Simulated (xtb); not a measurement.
Br₂Zn, quintet, at a GFN2-xTB geometry of the parent state (such geometries of metal compounds can be far from the true shape) (a higher spin typed on purpose: for a closed-shell molecule this is an excited state).

xtb was given this input:
```
$ xtb mol.xyz --gfn 0 --chrg 0 --uhf 4 --json

# file mol.xyz
3

Zn    -0.00812161    -0.01195013    -0.01326557
Br    -0.24664341     1.76351145    -1.42520509
Br     0.25360479    -1.75326848     1.43657557
```

Question: Estimate the partial charges in atom order that GFN0-xTB (xtb) returns for this input.

Answer: Zn1 -0.08, Br2 0.04, Br3 0.04

Question: What total energy does GFN0-xTB give?

Answer: -7.643441 Ha
